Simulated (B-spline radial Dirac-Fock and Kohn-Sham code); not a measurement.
Relativistic shifts of the levels of Cm⁸⁹⁺

System: Cm⁸⁹⁺, configuration 1s2 2s2 2p3.

Both columns are ΔSCF binding energies of the configuration average from a radial B-spline solver: non-relativistic Hartree-Fock with a point nucleus, and Dirac-Fock with a finite nucleus and the Coulomb interaction alone, averaged over the two j levels with weights 2j+1.

| shell | Hartree-Fock (eV) | Dirac-Fock (eV) | shift (eV) | shift (%) |
| --- | --- | --- | --- | --- |
| 1s | 120950.8 | 140541.5 | +19590.78 | +16.20 |
| 2s | 28803.3 | 34754.0 | +5950.71 | +20.66 |
| 2p | 28494.6 | 30898.0 | +2403.32 | +8.43 |

Relativity binds 1s, 2s, 2p more strongly, among those listed most of all 2s in relative terms.

Values without a named source are computed, but for edge energies of neutral atoms, which are taken from tables.
